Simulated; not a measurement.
Problem. Charge is removed step by step from the 3d (averaged over the sub-levels emptied) level of Ds, starting from [Rn] 5f14 6d9 7s1. Code: a radial shooting solver on a logarithmic mesh with Libxc functionals. Model: Dirac Kohn-Sham, BLYP, spin-unpolarised, spherical densities, point nucleus; open shells are shared between the two j in proportion to 2j + 1. At the starting occupation the eigenvalue is -5952.2 eV. Estimate the energy to remove one whole electron from this level, the eigenvalue at the end, and how far E(n) bends from a straight line.

Solution. Delta-SCF 6013.8 eV; final eigenvalue -6076.1 eV; the deviation from the straight line is -15.488 eV at 0.5 electron removed, the largest on the grid computed. Slater's transition state (half an electron removed) gives 6013.7 eV. Integrating minus the eigenvalue over the occupation (Janak's theorem) gives 6013.8 eV. The mean slope of the eigenvalue, de/dn, is 124 eV per electron.

Time and hardware: 9 timed runs behind this took 0.23 to 0.26 s of wall time each (median 0.25 s), on one thread (processor not recorded).
